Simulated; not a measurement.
Reaction (ligand exchange at the Si–O bond): `NB(Cl)O[SiH3]` + `COB(O)S` → `COB(S)O[SiH3]` + `NB(O)Cl`

Program: an electronic-structure code. Geometries: PBE0-D4/def2-TZVP. ΔE: electronic, gas phase. CBS: MP2 limit from def2 TZ/QZ plus the TZ coupled-cluster correction, frozen cores. This one scheme is used for every species. One conformer a species, not always the lowest.

```
             level  ΔE (kJ/mol)
   CCSD/def2-TZVPP         -4.8
    MP2/def2-QZVPP         -4.8
SCS-MP2/def2-QZVPP         -4.8
      HF/CBS(def2)         -4.5
```

Q: What does CCSD(T)/CBS give? (Estimate.)

A: Computed: -4.9 kJ/mol. The listed levels differ from it by 0.1, 0.1, 0.1, 0.4 kJ/mol.

Largest T1 diagnostic among the species: 0.012.

CCSD(T)/CBS has its own doubt, a few kJ/mol and more with outer-core shells, so smaller differences from it don't rank the levels.

Wall-clock times of runs on species here: PBE0-D4/def2-TZVP vibrational analysis (2 runs), 64 s to 2.1 min each. They ran on 2 to 4 threads of Arm Neoverse V1 (where recorded). Some shared hosts; development build.
